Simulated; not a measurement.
Al(NHMe2)Me3 (C5H16AlN), 23 atoms. Hardware: 2 threads of AMD EPYC 7R13 on a shared host and a share (18 GiB) of an NVIDIA H100 80GB HBM3.

Correlated methods freeze 11 core orbitals.

Q: How many basis functions does each of these runs have, and roughly what does it cost? B3LYP-D4/6-31G, charge 0 singlet, energy; B2PLYP/def2-TZVP, charge 0 singlet, energy, from earlier orbitals; r2SCAN-D4/def2-TZVP, charge 0 singlet, energy, from earlier orbitals; PBE-D4/def2-TZVP, charge 0 singlet, energy and forces, from earlier orbitals; B97M-V/def2-TZVP, charge 0 singlet, energy, from earlier orbitals; HF/6-31G, charge 0 singlet, energy; CCSD(T)/def2-SVP, charge 0 singlet, energy, from earlier orbitals; BHLYP-D4/def2-TZVP, charge 0 singlet, energy, from earlier orbitals; PBE0-D4/def2-SVP, charge 0 singlet, energy, from earlier orbitals; PBE-D4/def2-TZVP, charge 1 doublet at the geometry of the charge 0 singlet, energy, from earlier orbitals; r2SCAN-D4/def2-TZVP, charge 0 triplet at the geometry of the charge 0 singlet, energy, from earlier orbitals; PBE0-D4/def2-TZVP, charge 0 triplet at the geometry of the charge 0 singlet, energy.

A: Other jobs shared the machine, so times can vary by a factor of up to 3.

| run | functions | fitting or Cholesky vectors | wall time | peak host memory (GiB) |
| --- | --- | --- | --- | --- |
| HF/6-31G, charge 0 singlet, energy | 99 | 1417 | 1.1 s | 0.76 |
| B3LYP-D4/6-31G, charge 0 singlet, energy | 99 | 1417 | 1.2 s | 0.79 |
| PBE0-D4/def2-SVP, charge 0 singlet, energy, from earlier orbitals | 182 | 2116 | 1.4 s | 0.84 |
| BHLYP-D4/def2-TZVP, charge 0 singlet, energy, from earlier orbitals | 319 | 2270 | 1.8 s | 0.87 |
| PBE-D4/def2-TZVP, charge 0 singlet, energy and forces, from earlier orbitals | 319 | 2018 | 1.9 s | 0.86 |
| r2SCAN-D4/def2-TZVP, charge 0 singlet, energy, from earlier orbitals | 319 | 2018 | 2 s | 0.9 |
| B2PLYP/def2-TZVP, charge 0 singlet, energy, from earlier orbitals | 319 | 2207 | 2.2 s | 1.5 |
| PBE-D4/def2-TZVP, charge 1 doublet at the geometry of the charge 0 singlet, energy, from earlier orbitals | 319 | 2018 | 2.4 s | 0.96 |
| CCSD(T)/def2-SVP, charge 0 singlet, energy, from earlier orbitals | 182 | 1869 | 2.4 s | 0.8 |
| B97M-V/def2-TZVP, charge 0 singlet, energy, from earlier orbitals | 319 | 2018 | 2.6 s | 0.99 |
| PBE0-D4/def2-TZVP, charge 0 triplet at the geometry of the charge 0 singlet, energy | 319 | 2038 | 5 s | 1 |
| r2SCAN-D4/def2-TZVP, charge 0 triplet at the geometry of the charge 0 singlet, energy, from earlier orbitals | 319 | 2018 | 5.5 s | 1.1 |
